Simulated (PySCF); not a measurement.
# From a computed spectrum to the compound

A species of 3 atoms with charge 1 has these harmonic modes (PBE0, small Gaussian bases with core potentials, PySCF 2.14.0):

```tsv
cm⁻¹	km/mol	symmetry
118	20.0	a'
370	66.5	a'
958	203.7	a'
```

Task: Which species is it, and in which structure?

Result: [ThOCl]+ (singlet):
```xyz
3

Th    0.1835    0.0000   -0.2217
O     1.6522    0.0000    0.8323
Cl   -1.9736    0.0000    1.0903
```
Ideal gas at 298.15 K and 1 bar: S = 306.3 J/(mol K), Cp = 49.6 J/(mol K), H − H(0 K) = 12.8 kJ/mol (rigid rotor, harmonic modes, spin degeneracy alone). 
 Other answers can fit too; this one was computed.

Cost: the PySCF run behind this (3 atoms in its input) needed 55 s (wall time) on 2 threads of Arm Neoverse V1. The host was shared with other jobs.
